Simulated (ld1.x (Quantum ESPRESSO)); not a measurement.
**einsteinium: one change to a TM semilocal potential, before and after**

ld1.x (Quantum ESPRESSO) 7.5 input, shortened:

```
&input
   title='Es', zed=99., rel=1, dft='PZ', iswitch=3,
   config='[Rn] 5f10 6d1 7s2 7p0'
 /
 &inputp
   pseudotype=1, tm=.true., lloc=3,
   nlcc=.true., rcore=0.70
 /
4
7S  1  0   2.00   0.00  2.70  2.70  0.0
7P  2  1   0.00   0.00  4.20  4.20  0.0
6D  3  2   1.00   0.00  3.15  3.15  0.0
5F  4  3  10.00   0.00  1.45  1.45  0.0
 &test
   configts(1)='5f10 6d1 7s2 7p0'
 /
```

Change: all radii but the core radius scaled by about 0.79 (s 2.12, p 3.30, d 2.48, f 1.14 bohr).

Cutoffs: the cutoffs (Ry, on a coarse ladder) from which the occupation-weighted sum of valence levels, in a spherical-Bessel basis at the reference potential, stays within 10 and 1 mRy of its value at 400 Ry; they do not see the model core or the augmentation charge, which bear on the density cutoff. Errors are all-electron minus pseudo energies relative to the spin-unpolarised reference configuration.

Problem. What does the change do?

Solution. The potential gets harder (140 Ry and 230 Ry → 180 Ry and 230 Ry); of the 9 tests that both files solve, the error grows in 1 and shrinks in 7 by more than 15 % and 0.3 meV (median size 408.5 → 263.0 meV); neither file shows a bound ghost at the reference potential, the only one tested. A smaller radius makes the pseudo-wave follow the all-electron one further in, where it bends more sharply, so more plane waves are needed. A semilocal file is local in each channel, so a ghost entry of none says nothing of the separable form that plane-wave codes build from it.

| quantity | base | changed |
| --- | --- | --- |
| cutoff, loose | 140 Ry | 180 Ry |
| cutoff, tight | 230 Ry | 230 Ry |
| loose cutoff by channel (10 mRy a level) | s 6 Ry, d 10 Ry, f 120 Ry | s 15 Ry, d 10 Ry, f 160 Ry |
| bound ghosts | none | none |
| error for 5f11 6d0 7s2 7p0, meV [ΔE -5.62 eV] | -409 | -236 |
| error for 5f11 6d0 7s1 7p0, meV [ΔE 1.32 eV] | -447 | -285 |
| error for 5f11 6d0 7s0 7p0, meV [ΔE 14.06 eV] | -526 | -299 |
| error for 5f11 6d0 7s0 7p2, meV [ΔE 1.69 eV] | -384 | -193 |
| error for 5f11 6d0 7s1.5 7p0, meV [ΔE -2.85 eV] | -426 | -263 |
| error for 5f9 6d0 7s0 7p0, meV [ΔE 82.91 eV] | -1657 | -1984 |
| error for 5f10 6d0 7s0 7p0, meV [ΔE 40.67 eV] | -287 | -297 |
| error for 5f10 6d1 7s2 7p0 (spin-polarised), meV [ΔE -2.41 eV] | +160 | +102 |
| error for 5f11 6d0 7s2 7p0 (spin-polarised), meV [ΔE -6.76 eV] | -352 | -207 |

Changed file: These tests converged, but a pseudo level misses the all-electron one widely, so the file describes the atom poorly there or has found another state: 5f9 6d0 7s0 7p0: empty 7p by 3.2 eV (a node warning on the way).

Cost: of two timed runs behind this, the shorter took 2.9 s of wall time and the longer 4.2 s, on one thread (processor not recorded).
